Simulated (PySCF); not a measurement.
Method: B3LYP-D3(BJ)/def2-TZVP run with PySCF 2.14.0. All species are isolated molecules in the gas phase. One relaxed conformer stands for a flexible species; it need not be the lowest. B3LYP has the VWN-RPA correlation part, as in Gaussian. Excitations are Tamm–Dancoff values on a coarser integration grid. The basis has no diffuse functions, so Rydberg states are missing or too high.

Reference species (SMILES): `[SiH2]=CN=[SiH2]` (Si–C–N–Si torsion 180°) (neutral, multiplicity 1).

- S1 oscillator strength: 0.000
- S1 excitation (TDA): 3.05 eV
- S1–T1 gap (TDA): 1.71 eV

Changed species: `C1=N[SiH2][SiH2]1`.

Q: Give the shifts of the S1 oscillator strength, S1 excitation (TDA) and S1–T1 gap (TDA).

A: the S1 oscillator strength stays essentially unchanged; the S1 excitation (TDA) increases by 0.57 eV, to 3.62 eV; the S1–T1 gap (TDA) decreases by 0.96 eV, to 0.75 eV.
